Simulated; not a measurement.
Consider the formal exchange of groups at the Si–B bond: `BB[SiH3]` + `CC1C[SiH2]1` → `[SiH3]CC1C[SiH2]1` + `BB`.

Gas-phase electronic energies from the program, PBE0-D4/def2-TZVP geometries. CBS: MP2 limit from def2 TZ/QZ plus the TZ coupled-cluster correction, frozen cores. Functionals use def2-TZVPP. B3LYP here is the variant with VWN-RPA as its local correlation; programs differ in this. HSE06 is defined as in plane-wave codes. Each species was taken in one conformer, which may not be the lowest.

Problem. Is it downhill or uphill in electronic energy at CCSD(T)/CBS, and by how much? (Estimate.)

Solution. The program gave: Uphill: ΔE = +0.04 eV.

Problem. What do these levels give: revPBE-D4, B97M-V, PBE0-D4, r2SCAN0-D4, HSE06-D4, BHLYP-D4, revPBE, BLYP, B3LYP, r2SCANh, MP2/def2-TZVPP, HF/CBS(def2)? (Best estimate.)

Solution. Computed: revPBE-D4 0.14, B97M-V 0.17, PBE0-D4 0.13, r2SCAN0-D4 0.10, HSE06-D4 0.13, BHLYP-D4 0.02, revPBE 0.23, BLYP 0.17, B3LYP 0.13, r2SCANh 0.13, MP2/def2-TZVPP -0.03, HF/CBS(def2) 0.00 eV.

Largest T1 diagnostic among the species: 0.015.

At CCSD(T), def2-SVP lies +0.04 eV from the extrapolated value and def2-TZVPP +0.00 eV. Leaving LDA and LC-ωPBE aside and taking each functional with its dispersion term where it has one, the values, not all of them listed here, spread over 0.16 eV, from BHLYP-D4 to PBE-D4.

Wall-clock times of runs on species here (6 to 15 atoms): revPBE-D4/def2-TZVPP single point (4 runs), 0.6 to 3.7 s each; BHLYP-D4/def2-TZVPP single point (4 runs), 0.75 to 6 s each; B97M-V/def2-TZVPP single point (4 runs), 2.3 to 17 s each; CCSD(T)/def2-TZVPP single point (4 runs), 2.3 s to 22 min each. They ran on 2 to 4 threads of Arm Neoverse V1 or Intel Xeon Platinum 8581C. The hosts were shared with other jobs. The program was a development build.
